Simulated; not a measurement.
Results of a calculation; reference values are marked as such.
Ionisation ladder of americium, from Am30+ to Am34+. Each ion is in the ground configuration listed by NIST, and IE = E(next ion) - E(this ion). Level of theory: Dirac Kohn-Sham, PBE, spin-unpolarised, spherical densities, finite nucleus; open shells are shared between the two j in proportion to 2j + 1; Fermi nuclear charge, rms radius 5.9048 fm (a radial shooting solver on a logarithmic mesh with Libxc functionals).

species,configuration,E (hartree),"IE, Delta-SCF (eV)",<r> HOMO (bohr),"IE, NIST (eV)",kind,error (eV)
Am30+,[Kr] 4d10 4f14 5s2 5p3,-30104.2168,992.35,0.649,980,theory,+12.3
Am31+,[Kr] 4d10 4f14 5s2 5p2,-30067.7487,1028.5,0.645,1090,theory,-61.5
Am32+,[Kr] 4d10 4f14 5s2 5p1,-30029.9515,1064.9,0.641,1130,theory,-65.1
Am33+,[Kr] 4d10 4f14 5s2,-29990.8158,1237.8,0.575,1240,theory,-2.2
Am34+,[Kr] 4d10 4f14 5s1,-29945.3257,1277.7,0.572,1280,theory,-2.3

Reference values: NIST Atomic Spectra Database (exp. = measured, semi-emp. = semi-empirical, theory = theoretical value adopted there). The ionisation energy per charge of the ion left behind rises most, in proportion, at Am33+ ([Kr] 4d10 4f14 5s2), from 32.271 to 36.407 eV. Spin polarisation and multiplet splitting are left out, so open shells lie too high by an amount that depends on their filling. Sharing an open shell by 2j + 1 raises it above the true ground level by a part of the spin-orbit splitting, which enters the differences from NIST.

Beside tabulated values, note that spin-unpolarised runs miss the spin-polarisation part of the exchange energy of open shells.

Time and hardware: 6 timed runs behind this needed 0.16 to 5.4 s of wall time each (median 0.17 s), on one thread (processor not recorded).
